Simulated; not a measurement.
Neutral silver, configuration [Ar] 3d10 4s2 4p5 4d10 5s1 5d1 (not the ground configuration). All-electron calculation, scalar-relativistic Kohn-Sham, SCAN, spin-polarised, spherical densities, finite nucleus; open shells are filled with parallel spins first (spin-orbit coupling, left out, can overturn this in heavy ions); meta-GGA in the generalised Kohn-Sham scheme; Fermi nuclear charge, rms radius 4.5454 fm. Program: a radial shooting solver on a logarithmic mesh with Libxc functionals.

Normalised radial functions P(r) = r R(r), r in bohr:

r         4s down    5s up    5d up
0.003386   0.1289   0.0402   0.0000
0.00556    0.1833   0.0571   0.0000
0.009057   0.2392   0.0745   0.0001
0.01487    0.2680   0.0835   0.0002
0.02442    0.2062   0.0641   0.0008
0.03979   -0.0107  -0.0036   0.0026
0.06534   -0.3363  -0.1049   0.0077
0.1073    -0.3993  -0.1233   0.0189
0.1748     0.1743   0.0576   0.0325
0.287      0.6738   0.2044   0.0296
0.4713    -0.2058  -0.0929  -0.0111
0.7678    -1.2081  -0.3141  -0.0590
1.261     -0.7395   0.1893  -0.0484
2.07      -0.1189   0.6842   0.0273
3.373     -0.0038   0.4994   0.1287
5.539     0.0000   0.1241   0.2595
9.096     0.0000   0.0080   0.3249
14.82     0.0000   0.0001   0.2035
24.33      0.0000   0.0000   0.0324

4s down: eigenvalue -108.03 eV, 3 radial nodes at r = 0.0391, 0.156, 0.438 bohr, <r> = 0.911 bohr, 90 % of the charge inside 1.32 bohr. 5s up: eigenvalue -10.756 eV, 4 radial nodes at r = 0.0390, 0.155, 0.424, 1.10 bohr, <r> = 2.67 bohr, 90 % of the charge inside 3.94 bohr. 5d up: eigenvalue -0.699 eV, 2 radial nodes at r = 0.426, 1.78 bohr, <r> = 10.1 bohr, 90 % of the charge inside 15.3 bohr.

Empty levels of this run are not shown, since the potential may be unsettled where no density lies.

Time and hardware: the calculation behind this needed 0.21 s of wall time on one thread (processor not recorded).
